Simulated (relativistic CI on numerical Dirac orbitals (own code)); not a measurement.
# Og XC: computed level list

Computed by Dirac-Coulomb-Breit CI, orbitals from a KLI potential per configuration, QED by a radiative potential, unscaled Slater integrals (own radial code, finite nucleus).

Configurations in the expansion (outside the closed core [Ar]): 3d¹⁰4s, 3d¹⁰4p, 3d¹⁰4d, 3d¹⁰4f, 3d¹⁰5s, 3d¹⁰5p, 3d⁹4s², 3d¹⁰5d, 3d⁸4s4p², 3d⁹4p², 3d¹⁰5f, 3d¹⁰5g, 3d⁹4s4p, 3d⁹4p4d, 3d⁸4s4d², 3d¹⁰6s, 3d⁹4p4f, 3d¹⁰6p, 3d⁸4s4f², 3d¹⁰6d, 3d⁹4d², 3d⁹4s4d, 3d¹⁰6f, 3d⁹4d4f, 3d⁹4s4f, 3d¹⁰7s, 3d⁹4f², 3d⁸4s²4p, 3d¹⁰8s, 3d⁸4s²4d, 3d⁹4s5s, 3d⁸4s²4f, 3d⁹4s5p, 3d⁸4s4p4d, 3d⁹4s5d, 3d⁸4s4p4f. Levels of other configurations are missing.

The lowest level is 3d¹⁰4s ²S1/2, with 100 % of that term; Hund's rules for 3d¹⁰4s give ²S with J = 1/2, in agreement.

```csv
No.,Configuration,Term,J,E (eV),%,Landé g,jj configuration (%)
1,3d¹⁰4s,²S,1/2,0.00,100,1.976,4s (100)
2,3d¹⁰4p,²P°,1/2,220.34,100,0.639,4p1/2 (100)
3,3d¹⁰4p,²P°,3/2,1571.16,100,1.316,4p3/2 (100)
4,3d¹⁰4d,²D,3/2,1880.31,100,0.782,4d3/2 (100)
5,3d¹⁰4d,²D,5/2,2107.97,100,1.184,4d5/2 (100)
6,3d¹⁰4f,²F°,5/2,2416.09,100,0.841,4f5/2 (100)
7,3d¹⁰4f,²F°,7/2,2490.39,100,1.128,4f7/2 (100)
8,3d¹⁰5s,²S,1/2,3858.84,100,1.986,5s (100)
9,3d¹⁰5p,²P°,1/2,3965.50,100,0.650,5p1/2 (100)
10,3d⁹4s²,²D,5/2,4209.69,100,1.168,3d5/2^5 (100)
11,3d⁹4s4p,⁴D°,5/2,4400.38,29,1.239,3d5/2^5 4s 4p1/2 (100)
12,3d⁹4s4p,²F°,7/2,4416.49,43,1.209,3d5/2^5 4s 4p1/2 (100)
13,3d⁹4s4p,²F°,5/2,4418.76,37,1.115,3d5/2^5 4s 4p1/2 (100)
14,3d⁹4s4p,²P°,3/2,4420.48,39,1.113,3d5/2^5 4s 4p1/2 (100)
15,3d¹⁰5p,²P°,3/2,4609.08,100,1.323,5p3/2 (100)
16,3d⁹4p²,²D,5/2,4646.14,38,1.168,3d5/2^5 4p1/2^2 (100)
17,3d¹⁰5d,²D,3/2,4759.66,100,0.789,5d3/2 (100)
18,3d⁹4s²,²D,3/2,4812.85,100,0.764,3d3/2^3 3d5/2^6 (100)
19,3d¹⁰5d,²D,5/2,4872.78,100,1.190,5d5/2 (100)
20,3d⁹4s4p,⁴F°,3/2,5003.86,64,0.599,3d3/2^3 3d5/2^6 4s 4p1/2 (100)
21,3d¹⁰5f,²F°,5/2,5011.77,99,0.848,5f5/2 (99)
22,3d⁹4s4p,²F°,5/2,5019.98,40,0.981,3d3/2^3 3d5/2^6 4s 4p1/2 (99)
23,3d⁹4s4p,²P°,3/2,5025.36,30,1.075,3d3/2^3 3d5/2^6 4s 4p1/2 (100)
24,3d⁹4s4p,⁴D°,1/2,5027.05,51,0.400,3d3/2^3 3d5/2^6 4s 4p1/2 (100)
25,3d¹⁰5f,²F°,7/2,5052.47,100,1.134,5f7/2 (100)
26,3d¹⁰5g,²G,7/2,5129.25,100,0.880,5g7/2 (100)
27,3d¹⁰5g,²G,9/2,5148.64,100,1.102,5g9/2 (100)
28,3d⁹4p²,²D,3/2,5251.63,44,0.763,3d3/2^3 3d5/2^6 4p1/2^2 (100)
29,3d⁹4s4p,⁴F°,9/2,5756.94,100,1.307,3d5/2^5 4s 4p3/2 (100)
30,3d⁹4s4p,²D°,5/2,5765.69,42,1.305,3d5/2^5 4s 4p3/2 (100)
31,3d⁹4s4p,²P°,3/2,5766.69,35,1.215,3d5/2^5 4s 4p3/2 (100)
32,3d⁹4s4p,⁴D°,7/2,5767.21,57,1.291,3d5/2^5 4s 4p3/2 (100)
33,3d⁹4s4p,²P°,1/2,5768.86,80,0.761,3d5/2^5 4s 4p3/2 (100)
34,3d¹⁰6s,²S,1/2,5781.88,100,1.992,6s (100)
35,3d⁹4s4p,²F°,7/2,5791.57,72,1.168,3d5/2^5 4s 4p3/2 (100)
36,3d⁹4s4p,²P°,3/2,5793.59,66,1.176,3d5/2^5 4s 4p3/2 (100)
37,3d⁹4s4p,²D°,5/2,5797.47,63,1.135,3d5/2^5 4s 4p3/2 (100)
38,3d¹⁰6p,²P°,1/2,5841.14,100,0.655,6p1/2 (100)
39,3d⁹4p²,⁴D,7/2,5987.17,49,1.287,3d5/2^5 4p1/2 4p3/2 (100)
40,3d⁹4p²,²G,9/2,5989.84,64,1.156,3d5/2^5 4p1/2 4p3/2 (96)
41,3d⁹4p²,²P,3/2,5992.42,41,1.250,3d5/2^5 4p1/2 4p3/2 (99)
42,3d⁹4p²,²F,5/2,5993.47,41,1.074,3d5/2^5 4p1/2 4p3/2 (98)
43,3d⁹4p²,²P,1/2,5995.82,50,1.216,3d5/2^5 4p1/2 4p3/2 (95)
44,3d⁹4p²,²D,3/2,5995.83,54,0.961,3d5/2^5 4p1/2 4p3/2 (97)
45,3d⁹4p²,⁴P,5/2,5997.85,45,1.290,3d5/2^5 4p1/2 4p3/2 (98)
46,3d⁹4p²,²F,7/2,5999.57,69,1.130,3d5/2^5 4p1/2 4p3/2 (96)
47,3d⁹4s4d,⁴P,3/2,6070.34,45,1.627,3d5/2^5 4s 4d3/2 (99)
48,3d⁹4s4d,²G,7/2,6076.59,48,0.960,3d5/2^5 4s 4d3/2 (100)
49,3d⁹4s4d,⁴D,5/2,6079.95,39,1.213,3d5/2^5 4s 4d3/2 (99)
50,3d⁹4s4d,²G,9/2,6083.64,47,1.133,3d5/2^5 4s 4d3/2 (96)
51,3d⁹4s4d,²P,1/2,6084.94,34,1.294,3d5/2^5 4s 4d3/2 (95)
52,3d⁹4s4d,²D,3/2,6090.88,40,0.997,3d5/2^5 4s 4d3/2 (96)
53,3d⁹4s4d,²F,7/2,6092.18,32,1.150,3d5/2^5 4s 4d3/2 (96)
54,3d⁹4s4d,²F,5/2,6093.84,43,1.027,3d5/2^5 4s 4d3/2 (97)
55,3d¹⁰6p,²P°,3/2,6197.24,100,1.327,6p3/2 (100)
56,3d⁹4p4d,⁴P°,1/2,6272.90,56,1.766,3d5/2^5 4p1/2 4d3/2 (100)
57,3d⁹4p4d,⁴D°,3/2,6277.87,36,1.120,3d5/2^5 4p1/2 4d3/2 (100)
58,3d⁹4p4d,²H°,9/2,6278.43,39,0.978,3d5/2^5 4p1/2 4d3/2 (100)
59,3d¹⁰6d,²D,3/2,6281.55,100,0.792,6d3/2 (100)
60,3d⁹4p4d,⁴F°,5/2,6283.91,32,1.027,3d5/2^5 4p1/2 4d3/2 (100)
61,3d⁹4p4d,⁴G°,7/2,6284.85,28,0.998,3d5/2^5 4p1/2 4d3/2 (100)
62,3d⁹4s4d,⁴G,11/2,6298.14,100,1.248,3d5/2^5 4s 4d5/2 (100)
63,3d⁹4s4d,²P,3/2,6302.14,55,1.403,3d5/2^5 4s 4d5/2 (100)
64,3d⁹4s4d,²P,1/2,6307.56,55,0.937,3d5/2^5 4s 4d5/2 (100)
65,3d⁹4s4d,⁴D,7/2,6309.57,58,1.277,3d5/2^5 4s 4d5/2 (100)
66,3d⁹4s4d,⁴F,9/2,6310.61,67,1.239,3d5/2^5 4s 4d5/2 (100)
67,3d⁹4s4d,²D,5/2,6312.85,47,1.278,3d5/2^5 4s 4d5/2 (100)
68,3d⁹4p4d,²P°,3/2,6313.74,33,1.326,3d5/2^5 4p1/2 4d3/2 (100)
69,3d⁹4p4d,²F°,7/2,6314.83,37,1.063,3d5/2^5 4p1/2 4d3/2 (100)
70,3d⁹4s4d,²G,9/2,6318.39,67,1.127,3d5/2^5 4s 4d5/2 (99)
```

Energies count from the lowest computed level; ° marks odd parity. Filled j subshells are mostly left out of the jj labels.

The mean weight of the leading LS term, summed over parents, in these 70 levels is 65 %, and that of the leading jj configuration (from the same eigenvectors) 99 %, so jj coupling describes them better and the LS labels are nominal.

At this charge energies of transitions that change n are usually good to better than 1 %, and those within a shell (Δn = 0) to a few per cent.

LS names give the leading component of a level, which can be under half, so a name can repeat, a term be missing and a line seem to break the LS rules.

Run time: the run behind this took 5.4 s of wall time on one thread (processor not recorded).
